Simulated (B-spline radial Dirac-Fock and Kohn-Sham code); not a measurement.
# Magnetic form factor of the 5d shell of Th¹⁸⁺

System: thorium as Th¹⁸⁺, configuration [Xe] 4f14 5d4.

Calculated with a radial atomic solver, using Dirac-Fock densities. ⟨j_K⟩ is the integral of the 5d radial density with the spherical Bessel function j_K(4πsr), s = sin θ/λ.

```
s (Å⁻¹)     ⟨j0⟩     ⟨j2⟩    ⟨j4⟩
      0   1.0000   0.0000  0.0000
   0.04   0.9908   0.0037  0.0000
   0.05   0.9857   0.0057  0.0000
   0.06   0.9795   0.0082  0.0000
   0.07   0.9721   0.0111  0.0000
   0.08   0.9637   0.0144  0.0001
    0.1   0.9438   0.0222  0.0002
   0.12   0.9199   0.0315  0.0004
   0.15   0.8773   0.0479  0.0008
   0.18   0.8275   0.0667  0.0017
   0.22   0.7519   0.0942  0.0036
   0.26   0.6688   0.1231  0.0067
   0.32   0.5370   0.1653  0.0139
   0.39   0.3850   0.2067  0.0267
   0.47   0.2305   0.2365  0.0466
   0.57   0.0849   0.2420  0.0760
   0.69  -0.0114   0.2074  0.1092
   0.84  -0.0362   0.1308  0.1327
   1.02  -0.0003   0.0445  0.1246
   1.24   0.0425  -0.0068  0.0794
   1.51   0.0457  -0.0044  0.0236
```

Radial moments of the shell: ⟨r²⟩ = 0.7811, ⟨r⁴⟩ = 0.8590, ⟨r⁶⟩ = 1.232 in powers of bohr.
